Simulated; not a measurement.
C12H16O32Ti6 (started as a model of: Ti6O4(OH)4(O2CH)12). The state is a singlet with charge 0. Geometry PBE-D4/def2-SVP; atoms count from 1.

```xyz
66

Ti    1.971    1.273    0.092
Ti   -1.971   -1.273   -0.092
Ti    1.084   -1.580   -1.357
Ti   -1.084    1.580    1.357
Ti   -0.673    1.181   -1.914
Ti    0.673   -1.182    1.913
O     1.342    0.493   -1.790
O     1.574   -0.629    0.274
O     0.090    1.703   -0.196
O     0.879    0.941    1.894
O    -0.659   -0.705   -1.420
O    -0.120   -2.273    0.261
O    -2.100    0.839   -0.366
O    -1.005   -0.369    1.342
O     3.731    0.610   -0.868
O     3.123   -1.350   -1.864
C     3.947   -0.451   -1.524
O     2.025    3.107    1.139
O    -0.074    3.319    2.007
C     1.104    3.713    1.762
O     2.331    2.809   -1.313
O     0.514    2.746   -2.692
C     1.608    3.222   -2.267
O     3.423    0.906    1.583
O     2.530   -0.779    2.835
C     3.440    0.038    2.505
O    -2.056   -3.051   -1.228
O     0.042   -3.262   -2.099
C    -1.171   -3.596   -1.952
O    -3.699   -0.666    0.959
O    -3.090    1.294    1.955
C    -3.880    0.334    1.715
O    -3.372   -0.981   -1.647
O    -2.481    0.705   -2.898
C    -3.334   -0.193   -2.637
O    -2.382   -2.735    1.377
O    -0.564   -2.672    2.754
C    -1.715   -3.067    2.401
O     1.017   -1.423   -3.463
O    -0.192    0.473   -3.846
C     0.430   -0.574   -4.195
O     2.149   -3.191   -0.501
O     1.869   -2.917    1.746
C     2.349   -3.476    0.716
O    -2.057    3.250    0.504
O    -1.775    2.977   -1.743
C    -2.155    3.601   -0.708
O    -1.108    1.365    3.458
O     0.097   -0.534    3.841
C    -0.624    0.448    4.185
H     1.911    0.702   -2.551
H     1.252    1.341    2.699
H    -0.171   -3.238    0.372
H    -2.992    1.196   -0.521
H     5.004   -0.606   -1.864
H     1.373    4.723    2.165
H     1.997    4.117   -2.820
H     4.376   -0.002    3.120
H    -1.499   -4.502   -2.523
H    -4.877    0.384    2.225
H    -4.176   -0.293   -3.371
H    -2.198   -3.823    3.073
H     0.481   -0.763   -5.298
H     3.026   -4.348    0.907
H    -2.660    4.585   -0.891
H    -0.849    0.527    5.280
```

Single mean-field runs in def2-SVP are fitted with def2-universal-jkfit.

Question: Estimate the Mulliken populations of the heavy atoms from the PBE0/def2-SVP orbitals of the program.

Answer: 
```
atom  charge (e)  d electrons
 Ti1        1.07         1.93
 Ti2        1.07         1.93
 Ti3        1.07         1.93
 Ti4        1.07         1.93
 Ti5        1.07         1.93
 Ti6        1.07         1.93
  O7       -0.43            –
  O8       -0.56            –
  O9       -0.56            –
 O10       -0.43            –
 O11       -0.56            –
 O12       -0.43            –
 O13       -0.43            –
 O14       -0.56            –
 O15       -0.35            –
 O16       -0.35            –
 C17        0.36            –
 O18       -0.35            –
 O19       -0.35            –
 C20        0.36            –
 O21       -0.35            –
 O22       -0.35            –
 C23        0.36            –
 O24       -0.35            –
 O25       -0.35            –
 C26        0.36            –
 O27       -0.35            –
 O28       -0.35            –
 C29        0.36            –
 O30       -0.35            –
 O31       -0.35            –
 C32        0.36            –
 O33       -0.35            –
 O34       -0.35            –
 C35        0.36            –
 O36       -0.35            –
 O37       -0.35            –
 C38        0.36            –
 O39       -0.35            –
 O40       -0.35            –
 C41        0.36            –
 O42       -0.35            –
 O43       -0.35            –
 C44        0.36            –
 O45       -0.35            –
 O46       -0.35            –
 C47        0.36            –
 O48       -0.35            –
 O49       -0.35            –
 C50        0.36            –
```
Mulliken values depend strongly on the basis.

Question: And the Mayer bond orders between heavy atoms (over 0.3, the first 40 of 72)?

Answer: Ti1–O7 0.46 (2.13 Å); Ti1–O8 0.75 (1.95 Å); Ti1–O9 0.75 (1.95 Å); Ti1–O10 0.46 (2.13 Å); Ti1–O15 0.56 (2.11 Å); Ti1–O18 0.56 (2.11 Å); Ti1–O21 0.56 (2.11 Å); Ti1–O24 0.56 (2.11 Å); Ti2–O11 0.75 (1.95 Å); Ti2–O12 0.46 (2.13 Å); Ti2–O13 0.46 (2.13 Å); Ti2–O14 0.75 (1.95 Å); Ti2–O27 0.56 (2.11 Å); Ti2–O30 0.56 (2.11 Å); Ti2–O33 0.56 (2.11 Å); Ti2–O36 0.56 (2.11 Å); Ti3–O7 0.46 (2.13 Å); Ti3–O8 0.75 (1.95 Å); Ti3–O11 0.75 (1.95 Å); Ti3–O12 0.46 (2.13 Å); Ti3–O16 0.56 (2.11 Å); Ti3–O28 0.56 (2.11 Å); Ti3–O39 0.56 (2.11 Å); Ti3–O42 0.56 (2.11 Å); Ti4–O9 0.75 (1.95 Å); Ti4–O10 0.46 (2.13 Å); Ti4–O13 0.46 (2.13 Å); Ti4–O14 0.75 (1.95 Å); Ti4–O19 0.56 (2.11 Å); Ti4–O31 0.56 (2.11 Å); Ti4–O45 0.56 (2.11 Å); Ti4–O48 0.56 (2.11 Å); Ti5–O7 0.46 (2.13 Å); Ti5–O9 0.75 (1.95 Å); Ti5–O11 0.75 (1.95 Å); Ti5–O13 0.46 (2.13 Å); Ti5–O22 0.56 (2.11 Å); Ti5–O34 0.56 (2.11 Å); Ti5–O40 0.56 (2.11 Å); Ti5–O46 0.56 (2.11 Å).
